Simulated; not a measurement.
Reaction (ligand exchange at the Al–C bond): `O=[CH][AlH][OH]` + NH₃ → `[NH2][AlH][OH]` + `C=O`

Calculated with an electronic-structure code (gas phase, PBE0-D4/def2-TZVP geometries, no zero-point term in ΔE). CCSD(T)/CBS adds triple-zeta CCSD(T) − MP2 to the extrapolated MP2 energy (def2 sets, frozen cores). This one scheme is used for every species. Functionals use def2-TZVPP. B3LYP here is the variant with VWN-RPA as its local correlation; programs differ in this. One conformer a species, not always the lowest.

`O=[CH][AlH][OH]`:

```xyz
7

O    -0.079   -2.219   -0.906
C    -0.507   -1.363   -0.163
Al    0.417    0.428   -0.173
O    -0.215    1.586    0.887
H    -1.385   -1.613    0.482
H     1.650    0.705   -1.120
H     0.118    2.476    0.993
```

NH₃:

Z-matrix (Å, degrees):
```
N
H 1 1.013
H 1 1.013 2 107.1
H 1 1.013 2 107.1 3 -114.5
```

`[NH2][AlH][OH]`:

Z-matrix (Å, degrees):
```
N
Al 1 1.760
H 1 1.006 2 124.4
H 1 1.007 2 125.1 3 -180.0
O 2 1.698 1 116.8 3 -180.0
H 2 1.579 1 120.8 3 -0.1
H 5 0.955 2 123.2 1 180.0
```

`C=O`:

Z-matrix (Å, degrees):
```
C
O 1 1.195
H 1 1.109 2 122.0
H 1 1.109 2 122.0 3 -180.0
```

**Question.** Is it downhill or uphill in electronic energy at CCSD(T)/CBS, and by how much? (Best estimate.)

**Answer.** Computed: Downhill: ΔE = -111.2 kJ/mol.

**Question.** What do these levels give: PBE-D4, B97M-V, B3LYP-D4, ωB97X-V, BLYP, PBE0, r2SCANh, CCSD/def2-SVP, HF/def2-TZVPP, MP2/def2-TZVPP, CCSD(T)/def2-TZVPP, HF/def2-QZVPP? (An estimate is asked.)

**Answer.** Computed: PBE-D4 -100.2, B97M-V -110.9, B3LYP-D4 -109.1, ωB97X-V -109.8, BLYP -103.6, PBE0 -106.7, r2SCANh -113.3, CCSD/def2-SVP -116.7, HF/def2-TZVPP -121.1, MP2/def2-TZVPP -116.7, CCSD(T)/def2-TZVPP -111.7, HF/def2-QZVPP -121.8 kJ/mol.

Largest T1 diagnostic among the species: 0.015.

At CCSD(T), def2-SVP lies −3.7 kJ/mol from the extrapolated value and def2-TZVPP −0.5 kJ/mol. From PBE to PBE0 (25 % exact exchange), in def2-TZVPP and without D4, ΔE moves by −6.5 kJ/mol. In def2-TZVPP, CCSD(T) changes the Hartree–Fock value by +9.4 kJ/mol (the triples alone add +2.1 kJ/mol) and MP2 changes it by +4.3 kJ/mol.

Wall times of runs on species here (4 to 7 atoms): CCSD(T)/def2-SVP single point (4 runs), 0.3 to 2.1 s each on 2 threads; PBE-D4/def2-TZVPP single point (4 runs), 0.4 to 2.3 s each on 2 threads; B97M-V/def2-TZVPP single point (4 runs), 1.1 to 7 s each on 2 threads; CCSD(T)/def2-QZVPP single point (3 runs), 4.5 to 10 s each on 2 threads, plus one NVIDIA H100 GPU for one of the runs; PBE0-D4/def2-TZVP relaxation (4 runs), 2.4 to 21 s each on 2 threads; PBE0-D4/def2-TZVP vibrational analysis (4 runs), 4 to 73 s each on 2 threads. They ran on AMD EPYC 7R13 or Arm Neoverse V1 (where recorded). Some hosts and some GPUs were shared with other jobs. The program was a development build.
